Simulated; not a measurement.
Results of a calculation; reference values are marked as such.
Species: Nd+. Configuration: [Xe] 4f4 6s1. Level of theory: non-relativistic Kohn-Sham, PBE, spin-unpolarised, spherical densities, point nucleus; relativity is left out, which matters for an element this heavy (a radial shooting solver on a logarithmic mesh with Libxc functionals).

Unscreened Slater integrals over Kohn-Sham orbitals (cm^-1). Empty in this configuration: 5d.

integral,value
"F0(6s,6s)",46818
"F0(6s,4f)",60728
"G3(6s,4f)",2391.3
"F0(6s,5p)",58139
"G1(6s,5p)",4161.6
"F0(6s,5s)",58859
"G0(6s,5s)",2477.2
"F0(6s,5d)",53914
"G2(6s,5d)",15473
"F0(4f,4f)",201770
"F2(4f,4f)",92879
"F4(4f,4f)",57699
"F6(4f,4f)",41351
"F0(4f,5p)",132960
"F2(4f,5p)",47359
"G2(4f,5p)",26845
"G4(4f,5p)",20241
"F0(4f,5s)",145690
"G3(4f,5s)",28442
"F0(4f,5d)",92521
"F2(4f,5d)",23489
"F4(4f,5d)",11737
"G1(4f,5d)",13315
"G3(4f,5d)",9929.2
"G5(4f,5d)",7363.7
"F0(5p,5p)",112390
"F2(5p,5p)",60569
"F0(5p,5s)",118850
"G1(5p,5s)",81169
"F0(5p,5d)",85325
"F2(5p,5d)",39531
"G1(5p,5d)",45626
"G3(5p,5d)",27921
"F0(5s,5s)",126820
"F0(5s,5d)",87859
"G2(5s,5d)",29871
"F0(5d,5d)",71605
"F2(5d,5d)",36269
"F4(5d,5d)",23574

Derived for the open shells (J is the average intra-shell exchange parameter used in DFT+U). 4f: F4/F2 = 0.621, F6/F2 = 0.445, J = (286 F2 + 195 F4 + 250 F6)/6435 = 7483 cm^-1.

The calculation behind this needed 0.13 s on one thread (processor not recorded).
